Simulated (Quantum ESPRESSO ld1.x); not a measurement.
Results of a calculation; reference values are marked as such.
Species: Np13+. Configuration: [Hg]. Level of theory: Dirac Kohn-Sham, LDA (Slater exchange, Perdew-Zunger correlation), spin-unpolarised, spherical densities, point nucleus (ld1.x of Quantum ESPRESSO 7.5).

Normalised radial functions P(r) = r R(r) (large component), r in bohr:

```
   r/bohr * 5p1/2, o 5d3/2 (the largest magnitude, 1.47, reaches the edge; | marks zero, & curves that meet)
0.0005396                             &
 0.000714                             &
0.0009447                             &
  0.00126                             o*
 0.001667                             o*
 0.002206                             o*
 0.002919                             o*
 0.003862                             o *
 0.005151                             o  *
 0.006815                             o  *
 0.009017                             o   *
  0.01193                             o     *
  0.01579                             |o     *
  0.02106                             |o      *
  0.02786                             |  o    *
  0.03686                             |   o *
  0.04877                             |*     o
  0.06505                        *    |        o
  0.08607                   *         |         o
   0.1139                   *         |      o
   0.1507                            *o
   0.1994                    o        |          *
   0.2659               o             |              *
   0.3518                     o       |  *
   0.4655            *                |      o
   0.6159  *                          |                    o
    0.815       *                     |                       o
    1.087                   *         |               o
    1.438                          *  |      o
    1.903                             * o
    2.518                             &
    3.331                             &
```

5p1/2: eigenvalue -467.05 eV, 3 radial nodes at r = 0.0516, 0.154, 0.368 bohr, <r> = 0.671 bohr, 90 % of the charge inside 0.952 bohr. 5d3/2: eigenvalue -310.89 eV, 2 radial nodes at r = 0.151, 0.411 bohr, <r> = 0.814 bohr, 90 % of the charge inside 1.17 bohr.

Cost: the calculation behind this took 1.4 s on one thread (processor not recorded).
